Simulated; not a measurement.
Cost and result up the ladder for Cu(CO)(vinyl) (C3H3CuO) (8 atoms). Charge 0, multiplicity 1. Geometry: r2SCAN-D4/def2-SVP.

Cartesian coordinates in Å:
```
Cu -0.096 0.987 0.515
C -0.907 2.497 1.084
O -1.424 3.446 1.445
C 0.742 -0.605 -0.080
C 0.140 -1.555 -0.826
H 1.795 -0.823 0.171
H -0.906 -1.477 -1.154
H 0.656 -2.470 -1.156
```

The program on 4 threads of Arm Neoverse V2 on a shared host. Times are rough, and most runs start from the orbitals of an earlier one. PBE0-D4/def2-TZVPD serves as the yardstick here, not as an exact answer. Differences are given only for rows in sets of like size (and for xTB, whose basis is part of the method), since another set adds its own error. Binding counts from free atoms at the same level (Cu doublet, C triplet, O triplet, H doublet; other spins of the atoms weren't run), without zero-point energy or a counterpoise term.

LC-ωPBE has ω = 0.4 bohr⁻¹. B3LYP takes the VWN-RPA correlation. HSE06 is defined as in plane-wave codes, on full-range PBE exchange. Correlated methods freeze 13 core orbitals.

Correlated methods converge slowly with the basis.

```json
{"level": "PBE-D4/def2-SVP", "functions": "102", "wall time": "0.95 s"}
{"level": "PBE0-D4/def2-SVP", "functions": "102", "wall time": "1.1 s"}
{"level": "BLYP-D4/def2-TZVP", "functions": "187", "wall time": "1.6 s"}
{"level": "MP2/def2-TZVP", "functions": "187", "wall time": "1.8 s"}
{"level": "PBE-D4/def2-TZVP (with forces)", "functions": "187", "wall time": "1.9 s"}
{"level": "LC-ωPBE/def2-TZVP", "functions": "187", "wall time": "1.9 s"}
{"level": "B3LYP-D4/def2-TZVP", "functions": "187", "wall time": "2.1 s"}
{"level": "PBE-D4/def2-TZVPD", "functions": "226", "wall time": "2.2 s"}
{"level": "PBE0-D4/def2-TZVP", "functions": "187", "wall time": "2.3 s"}
{"level": "HSE06-D4/def2-TZVP", "functions": "187", "wall time": "2.4 s"}
{"level": "PBE0-D4/def2-TZVPD", "functions": "226", "wall time": "3.3 s"}
{"level": "r2SCAN-D4/def2-TZVP", "functions": "187", "wall time": "3.6 s"}
{"level": "r2SCAN-D4/def2-TZVPD", "functions": "226", "wall time": "4.6 s"}
{"level": "CCSD(T)/def2-TZVPP", "functions": "230", "wall time": "5.9 min"}
```

(1) Estimate what each level gives for the binding energy per atom (eV).

## Answers

(1) 
```
                         level  binding energy per atom (eV)  difference from PBE0-D4/def2-TZVPD (eV)                         remarks
               PBE-D4/def2-SVP                          4.60                                        –                               –
              PBE0-D4/def2-SVP                          4.39                                        –                               –
             BLYP-D4/def2-TZVP                          4.37                                     0.06                               –
                 MP2/def2-TZVP                          4.35                                     0.04  test for broken spin undecided
PBE-D4/def2-TZVP (with forces)                          4.50                                     0.19                               –
             LC-ωPBE/def2-TZVP                          4.31                                    -0.01                               –
            B3LYP-D4/def2-TZVP                          4.29                                    -0.03                               –
             PBE-D4/def2-TZVPD                          4.50                                     0.19                               –
             PBE0-D4/def2-TZVP                          4.31                                     0.00                               –
            HSE06-D4/def2-TZVP                          4.31                                     0.00                               –
            PBE0-D4/def2-TZVPD                          4.31                                     0.00                               –
           r2SCAN-D4/def2-TZVP                          4.37                                     0.06                               –
          r2SCAN-D4/def2-TZVPD                          4.37                                     0.06                               –
            CCSD(T)/def2-TZVPP                          4.20                                    -0.11  test for broken spin undecided
```
